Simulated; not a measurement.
Values are calculated unless marked as measured or tabulated.
Species: Lr XLVI. Configuration: [Kr] 4d10 4f12. Level of theory: scalar-relativistic Kohn-Sham, PBE, spin-polarised, spherical densities, point nucleus; open shells are filled with parallel spins first (spin-orbit coupling, left out, can overturn this in heavy ions) (a radial shooting solver on a logarithmic mesh with Libxc functionals). Some entries of the table are withheld. Estimate them.

orbital,occ.,eigenvalue (Ry),<1/r> (bohr^-1),<r> (bohr)
1s down,1,-11477.84,154.8,0.01138
1s up,1,-11477.84,154.8,0.01138
2s up,1,-2351.318,36.49,0.04774
2s down,1,-2351.310,36.49,0.04774
2p up,3,-1882.918,28.00,0.04631
2p down,3,-1882.908,28.00,0.04631
3s up,1,-708.4622,13.26,0.1235
3s down,1,-708.2375,13.26,0.1235
3p up,3,-581.5515,10.94,0.1307
3p down,3,-581.2985,10.94,0.1306
3d up,5,-492.4090,9.990,0.1196
3d down,5,-492.2099,9.994,0.1195
4s up,1,-279.2382,5.920,0.2605
4s down,1,-278.9006,5.917,0.2606
4p up,3,-236.8729,5.041,0.2839
4p down,3,-236.5686,5.038,0.2840
4d up,5,(1),4.584,0.2891
4d down,5,(2),4.581,0.2893
4f up,7,-169.2858,4.277,0.2716
4f down,5,-168.9290,4.274,0.2719
5s up,0,(3),3.094,0.4788
5s down,0,(4),3.091,0.4792
5p up,0,-128.0146,2.731,0.5204
5p down,0,-127.8869,2.728,0.5208

Answer. 
(1) 4d up eigenvalue (Ry): -202.3156
(2) 4d down eigenvalue (Ry): -202.0147
(3) 5s up eigenvalue (Ry): -144.8537
(4) 5s down eigenvalue (Ry): -144.7016

The calculation behind this took 0.2 s of wall time on one thread (processor not recorded).
